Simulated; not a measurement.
Someone meant to run B3LYP/def2-SVP on osmium atom (Os), quintet (core potentials on Os).

Here is a job for the program.
Input:
```yaml
crystal:
  atoms:
    - {symbol: Os, position_ang: [0.00000000, 0.00000000, 0.00000000]}
basis:
  gaussian:
    orbitals: def2-SVP
hamiltonian:
  xc: b3lyp
magnetization: {spin_polarized: true, initial_magnetization: 4}
```

What the program printed (banner, timings and long lists left out):

```
Error: YAML parse error: error: line 2 column 3: crystal: missing field `lattice` (a structure is typed as `lattice` and `atoms`, a molecule's as `atoms` in Å alone, or read from a run's directory, `checkpoint`)
 --> <input>:2:3
  |
1 | crystal:
2 |   atoms:
  |   ^ crystal: missing field `lattice` (a structure is typed as `lattice` and `atoms`, a molecule's as `atoms` in Å alone, or read from a run's directory, `checkpoint`)
3 |     - {symbol: Os, position_ang: [0.00000000, 0.00000000, 0.0000000…
4 | basis:
  |
```

What went wrong, and how is it mended?

periodic was left out. The program stops before any SCF cycle: `Error: YAML parse error: error: line 2 column 3: crystal: missing field 'lattice' (a structure is typed as 'lattice' and 'atoms', a molecule's as 'atoms' in Å alone, or read from a run's directory, 'checkpoint')`. Mend: periodic: [false, false, false].
```diff
 crystal:
+  periodic: [false, false, false]
   atoms:
```
The mended run converges to -90.58953 Eh.
